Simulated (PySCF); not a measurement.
C₅H₁₁As.
Cartesian coordinates in Å at the PBE0-D3(BJ)/def2-SVP level; atoms count from 1:
```
atom  x, y, z in Å
As1   -2.704    0.582    0.052
C2    -1.160   -0.661   -0.066
C3     0.141    0.077   -0.314
C4     1.433   -0.770   -0.186
C5     1.933    0.153    0.945
C6     0.644    0.994    0.830
H7    -3.770   -0.508   -0.020
H8    -2.787    0.840   -1.451
H9    -1.340   -1.415   -0.846
H10   -1.115   -1.191    0.901
H11    0.082    0.603   -1.282
H12    1.253   -1.814    0.113
H13    2.063   -0.783   -1.088
H14    2.859    0.700    0.714
H15    2.073   -0.343    1.916
H16    0.002    0.982    1.724
H17    0.797    2.045    0.546
```

Level of theory: PySCF 2.14.0, density-fitted response routines, TDDFT PBE0/def2-SVPD, vertical, gas phase, core orbitals frozen in the response. Relativistic effects, spin–orbit coupling among them, are left out although an element past zinc is present.

Each state is given a Gaussian of 0.5 eV full width at half maximum, with ε(max) = 2.175×10⁸ f / Δν̃ (Δν̃ the width in cm⁻¹). The width is an assumption, not a result. The curve ends short of the highest state used, and states not computed would add to its high-energy end.

(λ (nm), ε (L mol⁻¹ cm⁻¹)): (167.8, 2082), (169.5, 2186), (171.2, 2579), (172.9, 3384), (174.6, 4647), (176.3, 6266), (177.9, 7878), (179.6, 9350), (181.3, 10260), (183.0, 10438), (184.7, 9912), (186.4, 8885), (188.1, 7645), (189.8, 6464), (191.5, 5524), (193.1, 4919), (194.8, 4539), (196.5, 4326), (198.2, 4160), (199.9, 3944), (201.6, 3624), (203.3, 3197), (205.0, 2695), (206.7, 2167), (208.3, 1691), (210.0, 1243), (211.7, 874), (213.4, 589), (215.1, 381), (216.8, 237), (218.5, 142), (220.2, 83), (221.9, 46), (223.5, 26), (225.2, 14), (226.9, 7)

Task: Where are the band maxima, and which computed states make them?

Result: 183 nm (6.79 eV), ε about 10000, made up of S2 (20%) and S3 (79%) (ε in L mol⁻¹ cm⁻¹; maxima over ε = 5, shares over 10%). The states used: S1 6.21 eV (f 0.066); S2 6.66 eV (f 0.047); S3 6.83 eV (f 0.156); S4 7.26 eV (f 0.0092); S5 7.41 eV (f 0.0068); S6 7.46 eV (f 0.013); S7 7.76 eV (f 0.017); S8 7.82 eV (f 0.011); S9 7.88 eV (f 0.020); S10 7.99 eV (f 0.0028).

Task: On this curve, what absorbance would a 10⁻⁵ mol/L sample give at 222 nm over a 1 cm path?

Result: 222 nm is 5.585 eV, where ε is about 45 L mol⁻¹ cm⁻¹, so A = ε c l ≈ 0.00045 (Beer–Lambert, with the gas-phase spectrum and the assumed width).

Task: What would ε be at 6.79 eV, the highest of these maxima, with half the width (0.25 eV)?

Result: About 18000 L mol⁻¹ cm⁻¹ against 10500, a factor of about 1.7; a lone state at its own centre would give exactly 2.

Task: Coming from long wavelengths, where does ε first pass 100 L mol⁻¹ cm⁻¹?

Result: At about 220 nm (5.65 eV), 0.57 eV below S1.

The vertical ionisation energy (ΔSCF) is 9.07 eV, 1.08 eV above S10.

Hardware: an x86-64 server with one thread, no GPU (shared host). Cost: 6.7 min.

One conformer stands for the species.
